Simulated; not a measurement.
Reactions of CH7AlSn, SMILES `[CH3][AlH][SnH3]`.

Isolated molecules relaxed with PBE0-D4/def2-TZVP; ΔE leaves out vibrations. CBS: MP2 limit from def2 TZ/QZ plus the TZ coupled-cluster correction, frozen cores. This one scheme is used for every species. Functionals use def2-TZVPP. B3LYP here is the variant with VWN-RPA as its local correlation; programs differ in this. def2 core potentials past Kr. For I, Sn outer-core shells are correlated without core-valence functions, which leaves a few kJ/mol of doubt a bond. One conformer a species, not always the lowest.

```csv
reaction,CCSD(T)/CBS(def2) (kJ/mol)
`[CH3][AlH][SnH3]` + SiH₄ → `[SiH3][AlH][SnH3]` + CH₄,-12
`[CH3][AlH][SnH3]` + `[SiH3]S` → `S[SiH2][SnH3]` + `[CH3][AlH2]`,?
`[CH3][AlH][SnH3]` + `O=CO` → `O=C[O][SnH3]` + `[CH3][AlH2]`,0
`[CH3][AlH][SnH3]` + `C[SiH3]` → `C[SiH2][AlH][SnH3]` + CH₄,-9
`[CH3][AlH][SnH3]` + H₂ → `[CH3][AlH2]` + `[SnH4]`,?
`[CH3][AlH][SnH3]` + HI → `[CH3][AlH][I]` + `[SnH4]`,-118
```

(1) Fill in the missing values. (Estimate.)

Largest T1 diagnostic: 0.017, for `O=C[O][SnH3]`.

Results:

(1) Computed: `[CH3][AlH][SnH3]` + `[SiH3]S` → `S[SiH2][SnH3]` + `[CH3][AlH2]`: +20.3 kJ/mol; `[CH3][AlH][SnH3]` + H₂ → `[CH3][AlH2]` + `[SnH4]`: +33.0 kJ/mol.

Wall-clock times of runs on species here (2 to 13 atoms): PBE0-D4/def2-TZVPP single point (15 runs), 0.05 to 4.4 s each; PBE0-D4/def2-TZVP vibrational analysis (14 runs), 0.15 s to 2.8 min each. They ran on 2 to 4 threads of various AMD EPYC and Arm Neoverse processors (where recorded). Some hosts were shared, so the times are rough. The program was a development build.
